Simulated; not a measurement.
Spin states of [BH3]+, started from a rough parent molecule geometry. Each multiplicity (2, 4) was relaxed separately, from its own PBE0/def2-TZVP geometry; that of the doublet:

```xyz
4

B      0.0859    -0.1114     0.1869
H     -0.9498     0.1199    -0.5213
H      0.5142    -0.6728     1.1251
H      0.3498     0.6644    -0.7907
```

Charge 1. Energies are electronic, without zero-point terms. Only these multiplicities were tried. The multiplicity alone is fixed; the spatial state is the one that the search reached.

Which multiplicity is lowest with frozen-core CCSD(T)/def2-TZVP (unrestricted), and by how much?

Doublet < quartet. The doublet lies lowest; the quartet follows 93.8 kcal/mol above it.

```json
[
 {"state": "doublet", "ΔE (kcal/mol)": "0.0", "<S²> of the reference": "0.76", "point group": "C2v", "bonding": "same bonds, planar with angles of 69°, 145° and 145°", "Hessian": "minimum"},
 {"state": "quartet", "ΔE (kcal/mol)": "93.8", "<S²> of the reference": "3.76", "point group": "C3v", "bonding": "same bonds, pyramidal, angles summing to 241°", "Hessian": "minimum"}
]
```

- doublet: distances B1–H2 1.274 Å, B1–H3 1.173 Å, B1–H4 1.274 Å; angles at B1 69, 145, 145°.
- quartet: distances B1–H2 1.346 Å, B1–H3 1.346 Å, B1–H4 1.346 Å; angles at B1 80, 80, 80°.
